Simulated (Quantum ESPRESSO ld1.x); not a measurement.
Cf76+, configuration [Ar] 3d4 (the NIST ground configuration). All-electron calculation, Dirac Kohn-Sham, PBE, spin-unpolarised, spherical densities, point nucleus; open shells are shared between the two j in proportion to 2j + 1. Program: ld1.x of Quantum ESPRESSO 7.5.

Normalised radial functions P(r) = r R(r) (large component), r in bohr:

```
   r/bohr * 3p3/2 (the largest magnitude, 2.98, reaches the edge; | marks zero)
  0.00166                             *
 0.001857                             *
 0.002093                             |*
  0.00236                             |*
  0.00264                             |*
 0.002977                             |*
 0.003356                             |*
 0.003754                             |*
 0.004232                             | *
 0.004772                             | *
 0.005338                             |  *
 0.006018                             |  *
 0.006785                             |   *
  0.00759                             |   *
 0.008557                             |    *
 0.009648                             |     *
  0.01079                             |      *
  0.01217                             |        *
  0.01372                             |         *
  0.01534                             |          *
   0.0173                             |            *
  0.01951                             |             *
  0.02182                             |              *
   0.0246                             |               *
  0.02774                             |                *
  0.03102                             |                *
  0.03498                             |               *
  0.03944                             |              *
  0.04411                             |           *
  0.04974                             |        *
  0.05608                             |   *
  0.06273                            *|
  0.07072                      *      |
  0.07974                *            |
  0.08919           *                 |
   0.1006      *                      |
   0.1134   *                         |
   0.1268  *                          |
    0.143   *                         |
   0.1612     *                       |
   0.1803         *                   |
   0.2033              *              |
   0.2292                  *          |
   0.2564                      *      |
   0.2891                         *   |
    0.326                           * |
   0.3646                            *|
   0.4111                             *
   0.4635                             *
   0.5184                             *
   0.5845                             *
    0.659                             *
   0.7371                             *
   0.8311                             *
```

3p3/2: eigenvalue -10501.2 eV, 1 radial node at r = 0.0618 bohr, <r> = 0.137 bohr, 90 % of the charge inside 0.204 bohr.

The run behind this took 1.7 s of wall time on one thread (processor not recorded).
